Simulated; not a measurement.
Geometry (Å), basis def2-TZVP:
```xyz
2

Ba    -0.45590    -0.50041    -0.71213
F      0.49610     0.47124     0.72743
```

Output of a run of the program:

```
WARN dft: RAYON_NUM_THREADS=1 ignored (pool sized by the plan → 1); use --threads N
Functional definition: B3LYP
integrals: 0.01 GiB planned
443 factors; their error is unknown
mean field: 0.20 GiB planned
mean field evaluation 1: about -3409.4979 eV, gradient 3.5e1 eV
mean field evaluation 2: about -3378.0505 eV, gradient 1.0e2 eV
mean field evaluation 4: about -3413.4334 eV, gradient 1.5e0 eV
mean field evaluation 8: about -3413.4588 eV, gradient 1.0e-2 eV
mean field evaluation 16: about -3413.3582 eV, gradient 9.9e-1 eV
mean field -3413.45882448 eV, -125.4422980741 hartree, gradient 3.7e-5 eV, S^2 0.750087; 1 other end points of the search recorded, 0 dependent functions left out
the calculation of the forces begins
reference -3413.45901326 eV, -125.4423050118 hartree; 10, 9 occupied and 61, 62 virtual orbitals, 443 factors
relax step   1: F+E_penalty+E_count = -3413.49714401 eV  Δ(F+E_penalty+E_count) = +0.000e0 eV  max|allowed force component| = 2.668e0 eV/Å  Δτ_max = 0.0000 Å  (37 SCF iters, accepted)
these checks for a lower state are left out or cut short: starts, cluster_reference, orbital_swaps, neighbouring_geometries, increment
integrals: 0.01 GiB planned
443 factors; their error is unknown
mean field: 0.19 GiB planned
mean field -3413.76008517 eV, -125.4533692003 hartree, gradient 2.0e-5 eV, S^2 0.750088; 0 other end points of the search recorded, 0 dependent functions left out
the calculation of the forces begins
reference -3413.76028048 eV, -125.4533763778 hartree; 10, 9 occupied and 61, 62 virtual orbitals, 443 factors
relax step   2: F+E_penalty+E_count = -3413.79825700 eV  Δ(F+E_penalty+E_count) = -3.011e-1 eV  max|allowed force component| = 2.168e-1 eV/Å  Δτ_max = 0.0832 Å  (39 SCF iters, accepted)
these checks for a lower state are left out or cut short: starts, cluster_reference, orbital_swaps, neighbouring_geometries, increment
integrals: 0.01 GiB planned
443 factors; their error is unknown
mean field: 0.19 GiB planned
mean field evaluation 32: about -3413.7633 eV, gradient 3.3e-4 eV
mean field -3413.76325966 eV, -125.4534858607 hartree, gradient 1.6e-5 eV, S^2 0.750088; 0 other end points of the search recorded, 0 dependent functions left out
the calculation of the forces begins
reference -3413.76345566 eV, -125.4534930636 hartree; 10, 9 occupied and 61, 62 virtual orbitals, 443 factors
relax step   3: F+E_penalty+E_count = -3413.80140694 eV  Δ(F+E_penalty+E_count) = -3.150e-3 eV  max|allowed force component| = 4.227e-3 eV/Å  Δτ_max = 0.0109 Å  (34 SCF iters, accepted)
these checks for a lower state are left out or cut short: starts, cluster_reference, orbital_swaps, neighbouring_geometries, increment
integrals: 0.01 GiB planned
443 factors; their error is unknown
mean field: 0.19 GiB planned
mean field -3413.76326043 eV, -125.4534858888 hartree, gradient 3.0e-5 eV, S^2 0.750088; 0 other end points of the search recorded, 0 dependent functions left out
the calculation of the forces begins
reference -3413.76345641 eV, -125.4534930913 hartree; 10, 9 occupied and 61, 62 virtual orbitals, 443 factors
relax step   4: F+E_penalty+E_count = -3413.80140821 eV  Δ(F+E_penalty+E_count) = -1.271e-6 eV  max|allowed force component| = 1.426e-5 eV/Å  Δτ_max = 0.0002 Å  (26 SCF iters, accepted)
integrals: 0.01 GiB planned
443 factors; their error is unknown
mean field: 0.19 GiB planned
mean field -3413.76326043 eV, -125.4534858888 hartree, gradient 3.0e-5 eV, S^2 0.750088; 2 other end points of the search recorded, 0 dependent functions left out
the calculation of the forces begins
reference -3413.76345641 eV, -125.4534930913 hartree; 10, 9 occupied and 61, 62 virtual orbitals, 443 factors
Total energy: -3413.80160420 eV, -125.4548949964 hartree
Atom 0 at    -0.501030    -0.546466    -0.780370 Å, force    -0.000009    -0.000010    -0.000014 eV/Å
Atom 1 at     0.541232     0.517295     0.795673 Å, force     0.000009     0.000010     0.000014 eV/Å
Dipole moment:    -0.334696    -0.341600    -0.506106 e Å
```

Problem. Write an input that produces this run.

Solution. One answer among several that fit: 
Input:
```yaml
crystal:
  periodic: [false, false, false]
  atoms:
    - {symbol: Ba, position_ang: [-0.45590322, -0.50040798, -0.71213166]}
    - {symbol: F, position_ang: [0.49610453, 0.47123692, 0.72743449]}
basis:
  gaussian:
    orbitals: def2-TZVP
hamiltonian:
  xc: b3lyp
  dispersion: d3bj
magnetization: {spin_polarized: true, initial_magnetization: 1}
relax: {f_tol: 0.002, max_steps: 150}
```
